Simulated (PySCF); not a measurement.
**How methods differ on the ionisation energy of Db⁶⁰⁺**

Db⁶⁰⁺ [Kr] 4d9 [4d3/2^4 4d5/2^5, M_J = 5/2] → Db⁶¹⁺ [Kr] 4d8 [4d3/2^4 4d5/2^4, M_J = 4], as a difference of total energies. Computed with PySCF 2.14 in an even-tempered Gaussian basis (16 s from 11 bohr⁻², ratio 2.8; 14 p from 14 bohr⁻², ratio 2.8; 9 d from 14 bohr⁻², ratio 2.8; 3 f from 58 bohr⁻², ratio 3), with the two-component X2C-1e Hamiltonian. Correlated levels: [Ar] 3d10 frozen; the 88 highest virtual spinors dropped. "Screened" scales the spin-orbit matrix elements by Boettger's factors to mimic the two-electron term; Breit and QED terms are absent.

| method | ionisation energy (eV) |
| --- | --- |
| GHF (spin-free) | 4103.6 |
| GMP2 (spin-free) | 4104.1 |
| GHF (screened spin-orbit) | 4057.3 |
| GMP2 (screened spin-orbit) | 4057.8 |

Breit and QED terms and the two-electron picture change are absent.

The spin-free rows relax to the high-spin LS determinant and lack the spin-orbit shift.

The labels give the starting determinants; with spin-orbit coupling the two ends relaxed to ⟨J²⟩ = 8.75, ⟨L²⟩ = 6.45, ⟨S²⟩ = 1.20 and ⟨J²⟩ = 20.00, ⟨L²⟩ = 13.81, ⟨S²⟩ = 2.11.

For comparison: 4057 ± 10 eV (theoretical estimate listed by NIST; NIST Atomic Spectra Database, ionization energies).
